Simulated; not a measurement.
Which isomer of C2H4F3Si gives these data?

These gas-phase data were calculated for one isomer of C2H4F3Si at PBE0-D3(BJ)/def2-SVP (harmonic, unscaled wavenumbers; equilibrium rotational constants with average atomic masses):

| Item | Value |
| --- | --- |
| rotational constants | 3.983, 2.016, 1.575 GHz |
| all wavenumbers above 1500 cm⁻¹ | 3175, 3097, 3024, 2327 |

Candidates:

(1) `[CH2]C[Si](F)(F)F`, a doublet
(2) `C[C](F)[SiH](F)F`, a doublet
(3) `C[CH][Si](F)(F)F`, a doublet

Problem. Which structure fits?

Solution. Candidate (2). The band at 2327 cm⁻¹ lies where the Si–H stretch is expected; (1), (3) have no mode between 2000 and 2380 cm⁻¹.

The same quantities for all candidates:

|  | rotational constants (GHz) | wavenumbers above 1500 cm⁻¹ | E above the lowest, PBE0-D3(BJ)/def2-SVP (kcal/mol) |
| --- | --- | --- | --- |
| (1) | 3.77, 2.152, 2.145 | 3302, 3181, 3125, 3056 | 3.7 |
| (2) | 3.983, 2.016, 1.575 | 3175, 3097, 3024, 2327 | 47.5 |
| (3) | 3.885, 1.99, 1.967 | 3184, 3164, 3088, 3023 | 0.0 |

Harmonic stretches to hydrogen usually lie a few per cent above observed fundamentals. Each candidate is one conformer. Open shells are spin-unrestricted. Programs: an electronic-structure code.

Timing: 7 timed runs behind this (inputs of 10 atoms) needed 25 s to 3 min of wall time each (median 1.8 min), on 2 threads of Arm Neoverse V1. Launch command: `dft run input.yaml --threads 2 --pin off --max-ram 4350MiB --events-out events.jsonl --progress --plain --runs-dir runs`. The hosts were shared with other jobs. The program was a development build.
